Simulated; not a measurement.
A set of 12 reactions (redistribution), with CCSD(T)/CBS values in kJ/mol:

| reaction | ΔE |
| --- | --- |
| `C[S][Cd][F]` + `[NH2][Ge]([NH2])([NH2])[F]` → `C[S][Cd][NH2]` + `[NH2][Ge]([NH2])([F])[F]` | -4.3 |
| `CB[SiH](F)F` + `SC[NH][GeH3]` → `F[SiH](F)[NH][GeH3]` + `CBCS` | -207.4 |
| `C[SiH](F)[SiH2]F` + `CO[SiH]([SiH3])S` → `F[SiH2][SiH](F)S` + `CO[SiH](C)[SiH3]` | 9.0 |
| `[CH3][GeH]([F])[SiH3]` + `O=CC(F)[SiH2]Cl` → `[CH3][GeH]([F])[CH]=O` + `FC([SiH3])[SiH2]Cl` | 40.2 |
| `C[Si]1(Cl)CS1` + `CCO[SiH3]` → `C[SiH]1CS1` + `CCO[SiH2]Cl` | -12.2 |
| `F[SiH](Cl)C#[C][GeH3]` + `N#C[SiH3]` → `N#C[SiH](F)Cl` + `[SiH3]C#[C][GeH3]` | 14.0 |
| `[OH][In]([OH])[Br]` + `CS[SiH](N)O` → `[NH2][In]([OH])[Br]` + `CS[SiH](O)O` | -35.4 |
| `C[Si](C)(C)O` + `[CH3][GeH]([SiH3])[PH2]` → `C[Si](C)(O)P` + `[CH3][GeH]([CH3])[SiH3]` | 27.4 |
| `F[SiH2]O[SiH2]Cl` + `CC#C[SiH2]Cl` → `F[SiH2]C#C[SiH2]Cl` + `CO[SiH2]Cl` | 172.2 |
| `CS[SiH]` + `C#[C][AlH][CH2]C` → `CC[Si]SC` + `C#[C][AlH2]` | 14.1 |
| `CS[SiH]` + `CN(C)[SiH](N)F` → `CN(C)[SiH]` + `CS[SiH](N)F` | 6.8 |
| `C[Si](C)(C)O` + `C[SiH2]Cl` → `C[Si](C)(O)Cl` + `C[SiH2]C` | -14.6 |

Isolated molecules relaxed with PBE0-D4/def2-TZVP; ΔE leaves out vibrations. CBS: MP2 limit from def2 TZ/QZ plus the TZ coupled-cluster correction, frozen cores. This one scheme is used for every species. DFT in def2-TZVPP. B3LYP here is the variant with VWN-RPA as its local correlation; programs differ in this. Elements past krypton have def2 core potentials. For Br, Cd, Ge, In outer-core shells are correlated without core-valence functions, which leaves a few kJ/mol of doubt a bond. Scalar relativity is left out up to krypton. Each species was taken in one conformer, which may not be the lowest. Close contacts that the SMILES don't draw, and that count in the energies: S···B 2.15 Å in `CBCS`.

**Question.** Give the mean, mean absolute and largest difference (level minus CCSD(T)/CBS, kJ/mol) for: PBE-D4, r2SCAN-D4, B3LYP-D4, ωB97X-V, B2PLYP, PBE, r2SCAN, B3LYP, HF/def2-TZVPP, CCSD/def2-TZVPP, CCSD(T)/def2-TZVPP, HF/def2-QZVPP, SCS-MP2/def2-QZVPP, MP2/CBS(def2). (Best estimate.)

**Answer.** The calculation gave: 
```csv
level,mean,mean absolute,largest
PBE-D4,1.1,3.5,12.5
r2SCAN-D4,0.7,2.2,6.1
B3LYP-D4,1.5,2.1,12.6
ωB97X-V,0.8,1.9,10.7
B2PLYP,0.4,1.5,-6.0
PBE,1.4,4.1,14.1
r2SCAN,0.7,2.3,6.3
B3LYP,2.1,3.1,15.3
HF/def2-TZVPP,3.8,4.7,18.4
CCSD/def2-TZVPP,-0.4,1.3,-6.6
CCSD(T)/def2-TZVPP,-1.3,1.5,-8.9
HF/def2-QZVPP,4.1,4.9,17.6
SCS-MP2/def2-QZVPP,-1.2,1.8,-6.3
MP2/CBS(def2),-1.5,2.9,-14.0
```

The largest T1 diagnostic in the set is 0.016, for `CS[SiH]` (customary mark 0.02).

CCSD(T)/CBS is a level of theory with its own doubt, and the functionals carry their triple-zeta basis error, so these figures describe this set and don't rank the functionals.

Wall-clock times of runs on species here (6 to 15 atoms): PBE-D4/def2-TZVPP single point (46 runs), 0.7 to 14 s each on 2 to 4 threads, plus one NVIDIA H100 GPU for 3 of the runs; B3LYP-D4/def2-TZVPP single point (46 runs), 0.95 to 20 s each on 2 to 4 threads, plus one NVIDIA H100 GPU for 3 of the runs; PBE0-D4/def2-TZVP relaxation (46 runs), 4.7 s to 4.1 min each on 2 to 4 threads, plus one NVIDIA H100 GPU for 7 of the runs; CCSD(T)/def2-TZVPP single point (46 runs), 3 s to 14 min each on 2 to 4 threads, plus one NVIDIA H100 GPU for 7 of the runs. They ran on various AMD EPYC, Arm Neoverse and Intel Xeon processors (where recorded). Some hosts and some GPUs were shared, so the times are rough. The program was a development build.
